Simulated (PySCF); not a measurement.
C2H10Al2O6, neutral, multiplicity 1. Atoms are numbered in the order given.

```xyz
20

Al    -0.0028    -0.0070     1.4026
Al     0.0028     0.0070    -1.4026
O     -0.5135     1.0880     0.0075
C     -0.6037     2.5096     0.0223
H     -0.0875     2.8998     0.9123
H     -1.6594     2.8223     0.0392
H     -0.1190     2.9160    -0.8788
O      1.2643     0.8028     2.2233
H      1.3738     0.7329     3.1753
O     -1.1902    -0.7711     2.3717
H     -1.9876    -1.1944     2.0446
O      0.5135    -1.0880    -0.0075
C      0.6037    -2.5096    -0.0223
H      0.0875    -2.8998    -0.9123
H      0.1190    -2.9160     0.8788
H      1.6594    -2.8223    -0.0392
O      1.1902     0.7711    -2.3717
H      1.9876     1.1944    -2.0446
O     -1.2643    -0.8028    -2.2233
H     -1.3738    -0.7329    -3.1753
```
Charge 0, spin multiplicity 1.

Coordinates come from a B3LYP-D3(BJ)/def2-SVP optimisation. The isomer is the one that the SMILES or the coordinates give; other isomers of the formula were not compared. Other conformers were not sampled.

These are r2SCAN/def2-SVP in PySCF values and carry that method's errors.

Symmetry labels are those of the subgroup Ci that the program uses (full group Ci).

Problem. List the valence orbital energies around the gap with their symmetry. (Estimate from the structure and the level; the computed values follow.)

Solution. 
```json
[
 {"orbital": "HOMO−7", "symmetry": "Ag", "energy (eV)": "-7.59"},
 {"orbital": "HOMO−6", "symmetry": "Au", "energy (eV)": "-7.54"},
 {"orbital": "HOMO−5", "symmetry": "Ag", "energy (eV)": "-7.53"},
 {"orbital": "HOMO−4", "symmetry": "Au", "energy (eV)": "-7.34"},
 {"orbital": "HOMO−3", "symmetry": "Au", "energy (eV)": "-7.21"},
 {"orbital": "HOMO−2", "symmetry": "Ag", "energy (eV)": "-7.13"},
 {"orbital": "HOMO−1", "symmetry": "Au", "energy (eV)": "-6.82"},
 {"orbital": "HOMO", "symmetry": "Ag", "energy (eV)": "-6.76"},
 {"orbital": "LUMO", "symmetry": "Ag", "energy (eV)": "0.04"},
 {"orbital": "LUMO+1", "symmetry": "Au", "energy (eV)": "1.26"},
 {"orbital": "LUMO+2", "symmetry": "Au", "energy (eV)": "1.54"},
 {"orbital": "LUMO+3", "symmetry": "Au", "energy (eV)": "1.99"}
]
```
